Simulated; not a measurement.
Reactions of C2H8AlClSi (`C[CH]([AlH2])[SiH2]Cl`).

Gas-phase electronic energies from the program, PBE0-D4/def2-TZVP geometries. CCSD(T)/CBS is the MP2 limit (def2-TZVPP, def2-QZVPP) plus CCSD(T) − MP2 in def2-TZVPP, frozen cores. This one scheme is used for every species, atoms too. DFT in def2-TZVPP. No spin–orbit coupling; open shells (•) take unrestricted orbitals. Spin–orbit coupling would lower the free atoms: a little for Al, C, Cl, Si. For Br outer-core shells are correlated without core-valence functions, so the limit isn't a true one: a few kJ/mol of doubt a bond, and 10 to 20 or more in all where bonds break to atoms. Scalar relativity is left out up to krypton. One conformer a species, not always the lowest. Close contacts that the SMILES don't draw, and that count in the energies: Cl···Al 2.56 Å in `C[CH]([AlH2])[SiH2]Cl`; F···Al 2.07 Å in `C[CH]([AlH2])[SiH2]F`.

| reaction | CCSD/CBS(def2) (kJ/mol) | ωB97X-V (kJ/mol) | PBE0-D4 (kJ/mol) | B2PLYP (kJ/mol) | CCSD(T)/CBS(def2) (kJ/mol) |
| --- | --- | --- | --- | --- | --- |
| `C[CH]([AlH2])[SiH2]Cl` + `N[SiH2]N` → `N[SiH2]N[SiH2]Cl` + `C[CH2][AlH2]` | -42 | -37 | -30 | -45 | -37 |
| `C[CH]([AlH2])[SiH2]Cl` + H₂ → `C[CH2][AlH2]` + `[SiH3]Cl` | 10 | 15 | 23 | 4 | 20 |
| `C[CH]([AlH2])[SiH2]Cl` + H–F → `C[CH]([AlH2])[SiH2]F` + HCl | -33 | -34 | -21 | -39 | -30 |
| `C[CH]([AlH2])[SiH2]Cl` + `C[SiH3]` → `C[SiH2][SiH2]Cl` + `C[CH2][AlH2]` | 35 | 36 | 33 | 33 | 39 |
| `C[CH]([AlH2])[SiH2]Cl` + `S[SiH](Cl)Cl` → `Cl[SiH2]S[SiH](Cl)Cl` + `C[CH2][AlH2]` | -30 | -27 | -27 | -32 | -28 |
| `C[CH]([AlH2])[SiH2]Cl` → Al• + 2 C• + Cl• + 8 H• + Si• | 4319 | 4388 | 4358 | 4299 | 4371 |
| `C[CH]([AlH2])[SiH2]Cl` + `BBr` → `Cl[SiH2]BBr` + `C[CH2][AlH2]` | 49 | 52 | 52 | 46 | 53 |
| `C[CH]([AlH2])[SiH2]Cl` → `[SiH3][AlH][CH2]CCl` | 171 | 170 | 165 | 166 | 172 |
| `C[CH]([AlH2])[SiH2]Cl` → `C[CH2][AlH2]` + `[SiH]Cl` | 227 | 242 | 244 | 216 | 233 |
| `C[CH]([AlH2])[SiH2]Cl` + `SS` → `SS[SiH2]Cl` + `C[CH2][AlH2]` | -28 | -24 | -24 | -32 | -26 |

Largest T1 diagnostic: 0.018, for Al•.

Wall times of runs on species here (2 to 13 atoms): PBE0-D4/def2-TZVPP single point (19 runs), 0.05 to 8.5 s each on 2 to 4 threads, plus one NVIDIA H100 GPU for one of the runs; PBE0-D4/def2-TZVP vibrational analysis (15 runs), 0.15 s to 7.8 min each on 2 to 4 threads. They ran on various AMD EPYC, Arm Neoverse and Intel Xeon processors (where recorded). Some hosts and some GPUs were shared, so the times are rough. The program was a development build.
